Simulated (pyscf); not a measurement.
**Concerted two-bond exchange: H₃C–O–AlH₂ → HO–CH₂–AlH₂**

Gas phase, singlet surface, charge 0. Bonds broken: C1–H4, O2–Al3. Bonds formed: C1–Al3, O2–H4. Single points on ωB97X-D3(BJ)/def2-SVP structures (PySCF, gas phase). Correlated levels are frozen-core, on RHF or UHF. ΔMP2 is the change of the MP2 total energy from the triple- to the quadruple-zeta basis.

Transition state (Å):

```xyz
8

C     -0.6610     0.7457     0.1961
O     -1.7952    -0.3752    -0.0068
Al    -0.3462    -0.8970    -0.9761
H     -1.8055     0.6457     0.6391
H     -0.0824     0.6571     1.1187
H     -0.7687     1.6324    -0.4332
H      0.5262    -2.0238    -0.2934
H     -0.4619    -0.6183    -2.5272
```

One imaginary mode, 1631i cm⁻¹; descent along it reached the two sides named, in the forms told below.

```csv
bond,change,reactant side (Å),saddle,product side
C1–H4,breaks,1.105,1.231,2.085
O2–Al3,breaks,1.674,1.820,1.977
C1–Al3,forms,3.1,2.042,1.957
O2–H4,forms,2.056,1.208,0.965
```

Electronic energies relative to the reactant's lowest minimum found (kJ/mol):

```tsv
level	barrier	reaction energy	reverse barrier
ωB97X-D3(BJ)/def2-TZVP	329.4	+133.1	196.3
PBE/def2-TZVP	298.3	+131.8	166.6
r²SCAN/def2-TZVP	310.4	+134.9	175.5
B3LYP-D3(BJ)/def2-TZVP	332.3	+143.2	189.1
PBE0-D3(BJ)/def2-TZVP	318.7	+133.2	185.5
M06-2X/def2-TZVP	327.9	+137.8	190.2
ωB97M-D3(BJ)/def2-TZVP	326.0	+135.1	190.9
HF/def2-TZVP	403.8	+157.1	246.7
MP2/def2-QZVPP	329.8	+138.3	191.5
CCSD/def2-TZVPP	345.5	+137.5	208.0
CCSD(T)/def2-TZVPP	332.2	+134.6	197.6
CCSD(T)/def2-TZVPP + ΔMP2(QZVPP)	331.5	+134.5	197.0
```

With CCSD(T)/def2-TZVPP + ΔMP2(QZVPP) energies and thermal terms (ideal gas, 1 atm, RRHO with modes under 100 cm⁻¹ raised to 100, one conformer, R ln 2 for chiral ones without a mode under 150 cm⁻¹), in kJ/mol:

| T (K) | ΔH‡ | ΔG‡ | ΔH | ΔG |
|---|---|---|---|---|
| 298 | 313.3 | 318.9 | +131.1 | +134.1 |
| 600 | 314.5 | 324.2 | +133.1 | +136.4 |
| 900 | 314.9 | 329.0 | +134.6 | +137.7 |
| 1200 | 314.3 | 333.7 | +135.4 | +138.6 |

On the reactant side the descent ends in a point that may be a rotor saddle (no frequency run), 8.9 kJ/mol over the lowest minimum found and 320.6 kJ/mol under the saddle at ωB97X-D3(BJ)/def2-TZVP. What is counted as broken (Al–O) persists as a longer contact within the product molecule, closing a three-membered Al–C–O ring; opening that ring is not part of this step. HO–CH₂–AlH₂ is closed by a dative Al–O contact. H₃C–O–AlH₂ lies 102.4 kJ/mol over its isomer H₃C–AlH–OH (electronic energy, ωB97M-D3(BJ)/def2-TZVP). HO–CH₂–AlH₂ lies 237.5 kJ/mol over its isomer H₃C–AlH–OH (electronic energy, ωB97M-D3(BJ)/def2-TZVP). This is the saddle that the search found; another between the same sides may lie lower. The CCSD(T) − MP2 part came from the unnamed code, without density fitting, on the same reference.
